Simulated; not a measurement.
Reactions of CH$_{6}$GeOSi (`[CH3][Ge][O][SiH3]`).

Gas-phase electronic energies from the program, PBE0-D4/def2-TZVP geometries. CBS: MP2 limit from def2 TZ/QZ plus the TZ coupled-cluster correction, frozen cores. This one scheme is used for every species. Functionals use def2-TZVPP. Elements past krypton have def2 core potentials. For Br, Ge, Mg, Sn outer-core shells are correlated without core-valence functions, which leaves a few kJ/mol of doubt a bond. Scalar relativity is left out up to krypton. Each species was taken in one conformer, which may not be the lowest.

| reaction | ωB97M-V (kJ/mol) | PBE-D4 (kJ/mol) | ωB97X-V (kJ/mol) | CCSD(T)/CBS(def2) (kJ/mol) |
| --- | --- | --- | --- | --- |
| `[CH3][Ge][O][SiH3]` + `BC=O` → `[CH3][GeH]` + `O=CBO[SiH3]` | -44 | -28 | -41 | -39 |
| `[CH3][Ge][O][SiH3]` + `O[SiH](F)[SiH2]Cl` → `[SiH3][O][Ge][Cl]` + `C[SiH2][SiH](O)F` | -62 | -66 | -61 | -57 |
| `[CH3][Ge][O][SiH3]` + `O=CO[SiH2]F` → `[SiH3][O][GeH]` + `CC(=O)O[SiH2]F` | 9 | 12 | 8 | 15 |
| `[CH3][Ge][O][SiH3]` + `OB(O)O` → `OB(O)O[SiH3]` + `[CH3][Ge][OH]` | 8 | 8 | 8 | 10 |
| `[CH3][Ge][O][SiH3]` + `[NH2][Al]([F])[Cl]` → `[CH3][Ge][Cl]` + `[NH2][Al]([F])[O][SiH3]` | -27 | -25 | -24 | -26 |
| `[CH3][Ge][O][SiH3]` + `NCN` → `NCN[SiH3]` + `[CH3][Ge][OH]` | 51 | 45 | 52 | 54 |
| `[CH3][Ge][O][SiH3]` + `[NH2][SnH3]` → `[SiH3][NH][SnH3]` + `[CH3][Ge][OH]` | 39 | 36 | 40 | 39 |
| `[CH3][Ge][O][SiH3]` + `C[O][Mg][Br]` → `[CH3][Ge][Br]` + `C[O][Mg][O][SiH3]` | 19 | 12 | 21 | 12 |
| `[CH3][Ge][O][SiH3]` + `FCNCF` → `[F][Ge][O][SiH3]` + `CCNCF` | -165 | -158 | -165 | -166 |
| `[CH3][Ge][O][SiH3]` + `FCSS` → `FC([SiH3])SS` + `[CH3][Ge][OH]` | 112 | 97 | 114 | 116 |

Largest T1 diagnostic: 0.021, for `BC=O`.

Wall times of runs on species here (6 to 13 atoms): PBE-D4/def2-TZVPP single point (28 runs), 1.1 to 4.9 s each; wB97X-V/def2-TZVPP single point (28 runs), 3.3 to 16 s each; PBE0-D4/def2-TZVP relaxation (28 runs), 8.5 s to 1.9 min each; PBE0-D4/def2-TZVP vibrational analysis (24 runs), 29 s to 7.9 min each. They ran on 2 to 4 threads of various AMD EPYC and Arm Neoverse processors (where recorded). Some hosts were shared, so the times are rough. The program was a development build.
